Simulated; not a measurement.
Results of a calculation; reference values are marked as such.
All-electron atom: Fm4+ in [Rn] 5f10. Level of theory: Dirac Kohn-Sham, OLYP, spin-unpolarised, spherical densities, finite nucleus; open shells are shared between the two j in proportion to 2j + 1; Fermi nuclear charge, rms radius 5.89 fm (estimated from 0.836 A^(1/3) + 0.57 fm) (a radial shooting solver on a logarithmic mesh with Libxc functionals).

Unscreened Slater integrals over Kohn-Sham orbitals (eV). Large and small components are both included.

F0(5f7/2,5f7/2): 23.881
F2(5f7/2,5f7/2): 11.946
F4(5f7/2,5f7/2): 7.8347
F6(5f7/2,5f7/2): 5.7658
F0(5f7/2,5f5/2): 24.175
F2(5f7/2,5f5/2): 12.095
F4(5f7/2,5f5/2): 7.9352
G2(5f7/2,5f5/2): 12.074
G4(5f7/2,5f5/2): 7.9239
G6(5f7/2,5f5/2): 5.8334
F0(5f7/2,6p3/2): 18.016
F2(5f7/2,6p3/2): 7.6507
G2(5f7/2,6p3/2): 4.4970
G4(5f7/2,6p3/2): 3.4140
F0(5f7/2,6p1/2): 20.158
G4(5f7/2,6p1/2): 4.8720
F0(5f5/2,5f5/2): 24.480
F2(5f5/2,5f5/2): 12.258
F4(5f5/2,5f5/2): 8.0483
F0(5f5/2,6p3/2): 18.124
F2(5f5/2,6p3/2): 7.5612
G2(5f5/2,6p3/2): 4.2825
G4(5f5/2,6p3/2): 3.2763
F0(5f5/2,6p1/2): 20.313
G2(5f5/2,6p1/2): 6.4292
F0(6p3/2,6p3/2): 15.663
F2(6p3/2,6p3/2): 8.6185
F0(6p3/2,6p1/2): 16.762
G2(6p3/2,6p1/2): 8.4412
F0(6p1/2,6p1/2): 18.267

The run behind this took 0.25 s on one thread (processor not recorded).
